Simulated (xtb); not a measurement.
C2H10FNSi2, SMILES FC[SiH2]NC[SiH3]. All values are semi-empirical tight-binding results from xtb (GFN2-xTB unless named), good for trends rather than for accurate numbers. The structure is a stationary point at GFN2-xTB. The structure was generated by enumeration, and PubChem lists no compound with its InChIKey, so it may never have been made. Other conformers were not sampled.

```json
{
 "orbital_gap": "4.67 eV",
 "dipole_moment": "1.92 D",
 "zero_point_energy": "70.3 kcal/mol",
 "G − E(el) at 298.15 K (modified RRHO)": "47.9 kcal/mol",
 "static polarisability (D4 model)": "94.2 bohr³",
 "solvation energy, GFN2-xTB/ALPB(water)": "-2.1 kcal/mol",
 "solvation energy, GFN2-xTB/ALPB(ether)": "-5.7 kcal/mol"
}
```
